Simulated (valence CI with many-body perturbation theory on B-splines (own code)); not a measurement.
**Forbidden lines of Pu V**

Level of theory: configuration interaction combined with many-body perturbation theory (CI+MBPT): four valence electrons over a frozen Dirac-Fock core [Rn], a basis of 8 s, 8 p, 9 d, 9 f, 6 g, 3 h, 2 i functions for each j, with the one-electron correlation potential Σ1 (screened to all orders), the two-electron term Σ2, the three-electron term Σ3, Breit, model QED; the open f shell's mean field enters the energy denominators; selected single and double excitations, second order for the rest, scaled by the run's own slope (own B-spline code, finite nucleus).

With an open or low-lying f shell, different configurations can be misplaced against each other by up to about 5,000 cm⁻¹. No measured spectrum was set against this ion. As an estimate, terms of the open shell hold to a few per cent of their energy, and close levels can change places. Core correlation moves these levels by up to 7100 cm⁻¹, and in measured spectra 5 to 20 % of such shifts remained as error; rates that hang on mixing are uncertain with them. Among the levels kept, up to 380 cm⁻¹ of a level comes from second order outside the variational space, and about a tenth of that is noise between levels of different J, which matters for small intervals. Only levels of the ground parity were solved; by the run's estimate the other parity begins above the list, which can be wrong where configurations are misplaced.

Lines 1 to 50 of 119 in falling wavelength, among levels below 5.386 eV, chosen from the decays that carry over 1 % of a level's rate. Wavelengths and rates use the calculated energies, so an error of 2000 cm⁻¹ moves a line at 34870 Å by 70 % and its rate by three times that or more. Weak lines are less certain than strong ones. Lines between different terms over intervals too small for the method are left out, as are lines whose strength nearly cancels. Where a level lies close to another of its J and parity, the split of strength between their lines is uncertain. Branching is blank where the lifetime is uncertain.

Levels are named by their leading jj configuration (3d3/2^4 stands for four electrons in 3d with j = 3/2), which in mixed levels can hold well under half, so a name can repeat and another be missing. Letters in brackets count levels of one name in rising energy.

| λ vac (Å) | Upper | Lower | Type | A (s⁻¹) | Branch % |
| --- | --- | --- | --- | --- | --- |
| 43160 | (5f5/2^3 5f7/2) J=1 [a] | (5f5/2^4) J=2 | M1 | 5.42e-01 | 100.0 |
| 42240 | (5f5/2^2 5f7/2^2) J=0 [a] | (5f5/2^2 5f7/2^2) J=1 | M1 | 4.83e-01 | 11.3 |
| 35290 | (5f5/2^3 5f7/2) J=8 [a] | (5f5/2^2 5f7/2^2) J=7 [a] | M1 | 6.50e-01 | 100.0 |
| 34870 | (5f5/2^3 5f7/2) J=3 [b] | (5f5/2^3 5f7/2) J=4 [a] | M1 | 2.87e-01 |  |
| 34470 | (5f5/2^3 5f7/2) J=2 [a] | (5f5/2^3 5f7/2) J=1 [a] | M1 | 2.76e-01 |  |
| 32470 | (5f5/2^3 5f7/2) J=1 [b] | (5f5/2^4) J=0 | M1 | 1.17e+00 | 48.5 |
| 30690 | (5f5/2^3 5f7/2) J=2 [b] | (5f5/2^3 5f7/2) J=1 [a] | M1 | 3.05e-01 |  |
| 29650 | (5f5/2^2 5f7/2^2) J=7 [a] | (5f5/2^2 5f7/2^2) J=6 [a] | M1 | 1.99e+00 | 100.0 |
| 29250 | (5f5/2^2 5f7/2^2) J=4 [a] | (5f5/2^3 5f7/2) J=3 [b] | M1 | 5.79e-01 | 5.3 |
| 28370 | (5f5/2^2 5f7/2^2) J=6 [c] | (5f5/2^2 5f7/2^2) J=5 [a] | M1 | 6.32e-01 | 7.7 |
| 25500 | (5f5/2^2 5f7/2^2) J=3 [b] | (5f5/2^2 5f7/2^2) J=2 [a] | M1 | 7.30e-01 | 7.7 |
| 24810 | (5f5/2^3 5f7/2) J=1 [b] | (5f5/2^2 5f7/2^2) J=2 [a] | M1 | 2.68e-02 | 1.1 |
| 24010 | (5f5/2^2 5f7/2^2) J=5 [b] | (5f5/2^2 5f7/2^2) J=4 [b] | M1 | 1.11e+00 |  |
| 23400 | (5f5/2^2 5f7/2^2) J=6 [a] | (5f5/2^3 5f7/2) J=5 [a] | M1 | 5.09e+00 | 100.0 |
| 23060 | (5f5/2^2 5f7/2^2) J=5 [a] | (5f5/2^2 5f7/2^2) J=4 [a] | M1 | 2.47e+00 | 26.3 |
| 22040 | (5f5/2^2 5f7/2^2) J=5 [c] | (5f5/2^2 5f7/2^2) J=4 [b] | M1 | 2.02e+00 |  |
| 21500 | (5f5/2^2 5f7/2^2) J=3 [b] | (5f5/2^2 5f7/2^2) J=4 [b] | M1 | 1.89e-01 | 2.0 |
| 21050 | (5f5/2^3 5f7/2) J=3 [a] | (5f5/2^4) J=2 | M1 | 2.41e+00 |  |
| 20330 | (5f5/2^2 5f7/2^2) J=5 [a] | (5f5/2^3 5f7/2) J=5 [b] | M1 | 9.98e-01 | 10.6 |
| 20140 | (5f5/2^2 5f7/2^2) J=4 [a] | (5f5/2^3 5f7/2) J=3 [a] | M1 | 3.20e+00 | 29.0 |
| 19690 | (5f5/2^3 5f7/2) J=5 [a] | (5f5/2^4) J=4 | M1 | 7.06e+00 | 100.0 |
| 19160 | (5f5/2^3 5f7/2) J=2 [a] | (5f5/2^4) J=2 | M1 | 2.14e+00 |  |
| 17940 | (5f5/2^3 5f7/2) J=2 [b] | (5f5/2^4) J=2 | M1 | 7.34e-01 |  |
| 17900 | (5f5/2^2 5f7/2^2) J=2 [c] | (5f5/2^2 5f7/2^2) J=2 [a] | M1 | 9.40e-01 |  |
| 17530 | (5f5/2^3 5f7/2) J=5 [b] | (5f5/2^3 5f7/2) J=4 [a] | M1 | 3.82e+00 | 47.9 |
| 15910 | (5f5/2^2 5f7/2^2) J=4 [a] | (5f5/2^3 5f7/2) J=4 [a] | M1 | 2.62e+00 | 23.7 |
| 15880 | (5f5/2^3 5f7/2) J=3 [b] | (5f5/2^4) J=2 | M1 | 4.25e+00 |  |
| 15480 | (5f5/2^2 5f7/2^2) J=8 [a] | (5f5/2^3 5f7/2) J=8 [b] | M1 | 7.63e-01 | 7.9 |
| 15340 | (5f5/2^2 5f7/2^2) J=4 [b] | (5f5/2^3 5f7/2) J=3 [b] | M1 | 8.26e+00 | 28.5 |
| 14930 | (5f5/2^3 5f7/2) J=8 [b] | (5f5/2^3 5f7/2) J=8 [a] | M1 | 6.01e+00 | 58.5 |
| 14480 | (5f5/2^2 5f7/2^2) J=9 | (5f5/2^3 5f7/2) J=8 [b] | M1 | 4.60e+00 | 42.4 |
| 13800 | (5f5/2^2 5f7/2^2) J=2 [a] | (5f5/2^3 5f7/2) J=3 [b] | M1 | 1.84e+00 | 7.6 |
| 13350 | (5f5/2^2 5f7/2^2) J=4 [c] | (5f5/2^2 5f7/2^2) J=4 [a] | M1 | 6.20e-01 | 4.2 |
| 13120 | (5f5/2^3 5f7/2) J=7 | (5f5/2^2 5f7/2^2) J=7 [a] | M1 | 4.88e+00 | 29.4 |
| 12950 | (5f5/2^2 5f7/2^2) J=3 [a] | (5f5/2^3 5f7/2) J=3 [b] | M1 | 2.13e-01 | 1.0 |
| 12900 | (5f5/2^2 5f7/2^2) J=3 [b] | (5f5/2^2 5f7/2^2) J=4 [a] | M1 | 1.86e+00 | 19.7 |
| 12750 | (5f5/2^2 5f7/2^2) J=5 [b] | (5f5/2^3 5f7/2) J=5 [b] | M1 | 5.34e+00 |  |
| 12550 | (5f5/2^2 5f7/2^2) J=2 [a] | (5f5/2^3 5f7/2) J=2 [b] | M1 | 4.44e+00 | 18.4 |
| 12400 | (5f5/2^2 5f7/2^2) J=4 [b] | (5f5/2^3 5f7/2) J=3 [a] | M1 | 7.09e-01 | 2.4 |
| 12390 | (5f5/2^2 5f7/2^2) J=4 [c] | (5f5/2^3 5f7/2) J=5 [b] | M1 | 3.40e+00 | 23.3 |
| 12340 | (5f5/2^2 5f7/2^2) J=5 [b] | (5f5/2^2 5f7/2^2) J=6 [b] | M1 | 3.15e-01 |  |
| 12030 | (5f5/2^3 5f7/2) J=4 [a] | (5f5/2^3 5f7/2) J=5 [a] | M1 | 1.79e+00 | 12.8 |
| 12010 | (5f5/2^2 5f7/2^2) J=2 [a] | (5f5/2^3 5f7/2) J=2 [a] | M1 | 3.61e+00 | 15.0 |
| 11940 | (5f5/2^2 5f7/2^2) J=8 [a] | (5f5/2^3 5f7/2) J=7 | M1 | 7.16e+00 | 73.9 |
| 11850 | (5f5/2^2 5f7/2^2) J=3 [a] | (5f5/2^3 5f7/2) J=2 [b] | M1 | 1.55e+00 | 7.3 |
| 11840 | (5f5/2^2 5f7/2^2) J=6 [c] | (5f5/2^3 5f7/2) J=5 [b] | M1 | 4.84e+00 | 59.2 |
| 11800 | (5f5/2^2 5f7/2^2) J=5 [c] | (5f5/2^2 5f7/2^2) J=6 [b] | M1 | 3.22e-01 |  |
| 11370 | (5f5/2^2 5f7/2^2) J=2 [a] | (5f5/2^3 5f7/2) J=3 [a] | M1 | 6.17e+00 | 25.7 |
| 11360 | (5f5/2^2 5f7/2^2) J=3 [a] | (5f5/2^3 5f7/2) J=2 [a] | M1 | 1.28e+01 | 60.3 |
| 10890 | (5f5/2 5f7/2^3) J=7 [a] | (5f5/2^3 5f7/2) J=7 | M1 | 8.68e+00 | 23.4 |

Timing: the run behind this took 11 min (wall time) on one thread of Intel Xeon at 2.3 GHz. The host was shared with other jobs, which can slow a run.
